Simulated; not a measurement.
C$_{2}$H$_{5}$BOSi. The species carries charge 0 and has multiplicity 1. The bonds changed during the relaxation, so this is another structure than the one it started from. The geometry is a stationary point of PBE0-D4/def2-TZVP.

```xyz
10

B     0.274    1.598   -0.319
C     0.100    0.094   -0.392
C     0.297   -0.452   -1.577
Si   -0.362   -0.963    1.070
O     0.469   -0.924   -2.609
H     0.109    2.151    0.729
H     0.572    2.226   -1.291
H     0.664   -0.816    2.132
H    -0.445   -2.388    0.654
H    -1.677   -0.526    1.602
```

What is the dipole moment at PBE/def2-TZVPP? (Best estimate.)

Computed: 0.86 D, with components (-0.19, -0.72, 0.42) D in this frame, pointing from negative to positive charge.

And with r2SCAN, B3LYP, ωB97M-V? (Best estimate.)

Computed: r2SCAN 0.79 D, B3LYP 0.80 D, ωB97M-V 0.73 D.

Give the Mulliken charges with PBE, r2SCAN, B3LYP in def2-TZVPP. (Best estimate.)

Computed: 
```json
{"atom": "B1", "PBE": "-0.12", "r2SCAN": "-0.03", "B3LYP": "-0.12"}
{"atom": "C2", "PBE": "-0.10", "r2SCAN": "-0.28", "B3LYP": "-0.24"}
{"atom": "C3", "PBE": "0.16", "r2SCAN": "0.30", "B3LYP": "0.27"}
{"atom": "Si4", "PBE": "0.21", "r2SCAN": "0.32", "B3LYP": "0.29"}
{"atom": "O5", "PBE": "-0.06", "r2SCAN": "-0.13", "B3LYP": "-0.10"}
{"atom": "H6", "PBE": "0.01", "r2SCAN": "0.00", "B3LYP": "0.03"}
{"atom": "H7", "PBE": "0.02", "r2SCAN": "0.01", "B3LYP": "0.04"}
{"atom": "H8", "PBE": "-0.04", "r2SCAN": "-0.06", "B3LYP": "-0.05"}
{"atom": "H9", "PBE": "-0.05", "r2SCAN": "-0.07", "B3LYP": "-0.06"}
{"atom": "H10", "PBE": "-0.04", "r2SCAN": "-0.06", "B3LYP": "-0.05"}
```

B3LYP here is the variant with VWN-RPA as its local correlation; programs differ in this.

Wall times of runs on this molecule (10 atoms): PBE0-D4/def2-TZVPP single point, 2.5 s; B97M-V/def2-TZVPP single point, 7.5 s; wB97M-V/def2-TZVPP single point, 9.5 s; PBE0-D4/def2-TZVP vibrational analysis, 2.1 min; PBE0-D4/def2-TZVP relaxation, 2.1 min. They ran on 2 threads of Intel Xeon Platinum 8581C. The hosts were shared, and the program was a development build.
